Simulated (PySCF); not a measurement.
A PySCF script (with the pyscf-properties extension) for the NMR shieldings of `[F][GeH2]/[C](F)=C1\C=CCO1`, C5H6F2GeO, on a GFN2-xTB geometry:

```python
import basis_set_exchange as bse
import numpy as np
from pyscf import gto, dft
from pyscf.prop import nmr

atoms = """
F     2.527474   -1.518156   -1.285321
Ge    2.725341   -0.224238   -0.114156
C     1.140283    0.886629   -0.270456
F     1.428825    2.180066   -0.598152
C    -0.134085    0.515748   -0.073354
C    -0.576262   -0.821858    0.280897
C    -1.904636   -0.801096    0.377234
C    -2.385947    0.583601    0.084405
O    -1.213410    1.334455   -0.183440
H     3.961620    0.486523   -0.568758
H     2.866181   -1.021048    1.155832
H     0.098416   -1.647320    0.413511
H    -2.574567   -1.603573    0.616532
H    -3.048270    0.622759   -0.790063
H    -2.915376    1.035499    0.933376
"""
names = dict.fromkeys(["F", "Ge", "C", "O", "H"], "pcSseg-1")
basis = {el: gto.basis.parse(bse.get_basis(n, elements=[el], fmt="nwchem")) for el, n in names.items()}
mol = gto.M(atom=atoms, basis=basis, charge=0, verbose=0)
mf = dft.RKS(mol, xc="PBE0")
mf.grids.level = 2
mf.grids.alignment = dft.numint.BLKSIZE   # the property module wants whole blocks of grid points
mf.conv_tol = 1e-9
mf.kernel()

calc = nmr.RKS(mf)   # GIAO
C = mf.mo_coeff
Co = C[:, mf.mo_occ > 0]
resp = mf.gen_response(singlet=True, hermi=2)
def vind(x):   # induced exchange potential for any number of trial vectors
    d = np.einsum("pi,xij,qj->xpq", C, 2 * x.reshape(-1, C.shape[1], Co.shape[1]), Co, optimize=True)
    return np.einsum("xpq,pi,qj->xij", resp(d - d.transpose(0, 2, 1)), C, Co, optimize=True).ravel()
mo1, _ = nmr.rhf.solve_mo1(calc, with_cphf=vind)
sigma = calc.kernel(mo1)
for i, s in enumerate(sigma):   # ppm
    w = np.linalg.eigvalsh((s + s.T) / 2)
    print("%2d %-2s iso %8.1f  s11 %8.1f  s22 %8.1f  s33 %8.1f" % (i, mol.atom_pure_symbol(i), w.mean(), *w))
```

Q: What are the results?

A: 
```
 0 F  iso    410.1  s11    374.4  s22    388.7  s33    467.0
 1 Ge iso   1329.3  s11   1240.7  s22   1270.9  s33   1476.3
 2 C  iso     35.2  s11     -8.5  s22     41.5  s33     72.5
 3 F  iso    340.8  s11    273.2  s22    315.4  s33    434.0
 4 C  iso     20.2  s11    -52.9  s22     36.9  s33     76.5
 5 C  iso     55.5  s11    -47.7  s22     67.1  s33    147.2
 6 C  iso     46.0  s11    -59.3  s22     52.1  s33    145.2
 7 C  iso    103.7  s11     70.3  s22     93.3  s33    147.6
 8 O  iso    200.9  s11    121.9  s22    229.9  s33    251.0
 9 H  iso     26.1  s11     19.9  s22     21.4  s33     37.1
10 H  iso     25.9  s11     20.1  s22     21.1  s33     36.5
11 H  iso     25.2  s11     22.5  s22     23.3  s33     29.7
12 H  iso     25.2  s11     23.9  s22     24.5  s33     27.3
13 H  iso     26.3  s11     22.1  s22     25.0  s33     31.8
14 H  iso     26.3  s11     22.1  s22     25.0  s33     31.9
```

These numbers come from an equivalent density-fitted implementation of the same equations, which agrees with the script to about 0.01 ppm for H and up to a few tenths of a ppm for heavy atoms, so last digits may differ.

Relativistic effects, spin–orbit coupling among them, are left out; they matter for Ge and for the light atoms bonded to it.

Size and cost of the density-fitted run: 207 basis functions, 91 s wall time on 1 thread of an Arm Neoverse N1, shared host; peak memory 0.89 GiB.
